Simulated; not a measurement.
Ts, configuration [Rn] 5f14 6d10 7s1.5 7p5.5 (fractional occupations, a model configuration). All-electron calculation, scalar-relativistic Kohn-Sham, PBE, spin-polarised, spherical densities, finite nucleus; open shells are filled with parallel spins first (spin-orbit coupling, left out, can overturn this in heavy ions); Fermi nuclear charge, rms radius 6.13 fm (estimated from 0.836 A^(1/3) + 0.57 fm). Program: a radial shooting solver on a logarithmic mesh with Libxc functionals.

Normalised radial functions P(r) = r R(r), r in bohr:

| r | 6p down | 6d up | 7p down |
|---|---|---|---|
| 0.0004298 | 0.0023 | 0.0000 | 0.0008 |
| 0.0005044 | 0.0030 | 0.0000 | 0.0010 |
| 0.0005919 | 0.0038 | 0.0000 | 0.0012 |
| 0.000689 | 0.0047 | 0.0000 | 0.0015 |
| 0.0008086 | 0.0060 | 0.0000 | 0.0019 |
| 0.0009489 | 0.0076 | 0.0000 | 0.0025 |
| 0.001114 | 0.0096 | 0.0001 | 0.0031 |
| 0.001307 | 0.0122 | 0.0001 | 0.0039 |
| 0.001521 | 0.0152 | 0.0001 | 0.0049 |
| 0.001785 | 0.0193 | 0.0002 | 0.0062 |
| 0.002095 | 0.0243 | 0.0003 | 0.0078 |
| 0.002458 | 0.0305 | 0.0004 | 0.0099 |
| 0.002885 | 0.0383 | 0.0007 | 0.0124 |
| 0.003386 | 0.0479 | 0.0010 | 0.0155 |
| 0.003941 | 0.0590 | 0.0015 | 0.0190 |
| 0.004625 | 0.0730 | 0.0022 | 0.0236 |
| 0.005428 | 0.0898 | 0.0033 | 0.0290 |
| 0.00637 | 0.1095 | 0.0048 | 0.0354 |
| 0.007475 | 0.1322 | 0.0072 | 0.0427 |
| 0.008702 | 0.1563 | 0.0104 | 0.0505 |
| 0.01021 | 0.1835 | 0.0152 | 0.0593 |
| 0.01198 | 0.2113 | 0.0220 | 0.0682 |
| 0.01406 | 0.2373 | 0.0315 | 0.0766 |
| 0.0165 | 0.2581 | 0.0447 | 0.0834 |
| 0.01921 | 0.2688 | 0.0614 | 0.0868 |
| 0.02255 | 0.2650 | 0.0843 | 0.0855 |
| 0.02646 | 0.2397 | 0.1131 | 0.0773 |
| 0.03105 | 0.1874 | 0.1476 | 0.0604 |
| 0.03644 | 0.1053 | 0.1864 | 0.0338 |
| 0.04242 | 0.0020 | 0.2239 | 0.0004 |
| 0.04978 | -0.1234 | 0.2579 | -0.0401 |
| 0.05841 | -0.2458 | 0.2773 | -0.0796 |
| 0.06855 | -0.3355 | 0.2705 | -0.1084 |
| 0.08044 | -0.3585 | 0.2261 | -0.1155 |
| 0.0944 | -0.2878 | 0.1370 | -0.0923 |
| 0.1099 | -0.1290 | 0.0137 | -0.0406 |
| 0.129 | 0.1055 | -0.1394 | 0.0354 |
| 0.1513 | 0.3403 | -0.2814 | 0.1109 |
| 0.1776 | 0.4807 | -0.3653 | 0.1550 |
| 0.2084 | 0.4433 | -0.3468 | 0.1406 |
| 0.2426 | 0.2199 | -0.2157 | 0.0658 |
| 0.2847 | -0.1505 | 0.0206 | -0.0552 |
| 0.3341 | -0.5125 | 0.2891 | -0.1697 |
| 0.3921 | -0.6904 | 0.4900 | -0.2187 |
| 0.4601 | -0.5679 | 0.5309 | -0.1650 |
| 0.5357 | -0.1838 | 0.3832 | -0.0272 |
| 0.6286 | 0.3667 | 0.0617 | 0.1544 |
| 0.7377 | 0.8706 | -0.3390 | 0.2952 |
| 0.8657 | 1.1662 | -0.7049 | 0.3288 |
| 1.016 | 1.1957 | -0.9438 | 0.2311 |
| 1.183 | 1.0224 | -1.0157 | 0.0393 |
| 1.388 | 0.7354 | -0.9424 | -0.2102 |
| 1.629 | 0.4506 | -0.7684 | -0.4424 |
| 1.911 | 0.2350 | -0.5576 | -0.6066 |
| 2.243 | 0.1035 | -0.3615 | -0.6799 |
| 2.632 | 0.0379 | -0.2089 | -0.6654 |
| 3.064 | 0.0121 | -0.1107 | -0.5889 |
| 3.596 | 0.0029 | -0.0497 | -0.4697 |
| 4.22 | 0.0005 | -0.0191 | -0.3400 |
| 4.952 | 0.0001 | -0.0062 | -0.2234 |
| 5.811 | 0.0000 | -0.0016 | -0.1326 |
| 6.765 | 0.0000 | -0.0004 | -0.0725 |
| 7.939 | 0.0000 | -0.0001 | -0.0336 |
| 9.316 | 0.0000 | 0.0000 | -0.0133 |

6p down: eigenvalue -104.14 eV, 4 radial nodes at r = 0.0425, 0.120, 0.268, 0.566 bohr, <r> = 1.02 bohr, 90 % of the charge inside 1.44 bohr. 6d up: eigenvalue -32.285 eV, 3 radial nodes at r = 0.112, 0.281, 0.645 bohr, <r> = 1.35 bohr, 90 % of the charge inside 1.96 bohr. 7p down: eigenvalue -6.293 eV, 5 radial nodes at r = 0.0425, 0.120, 0.266, 0.549, 1.21 bohr, <r> = 2.83 bohr, 90 % of the charge inside 4.20 bohr.

Cost: the run behind this took 0.53 s of wall time on one thread (processor not recorded).
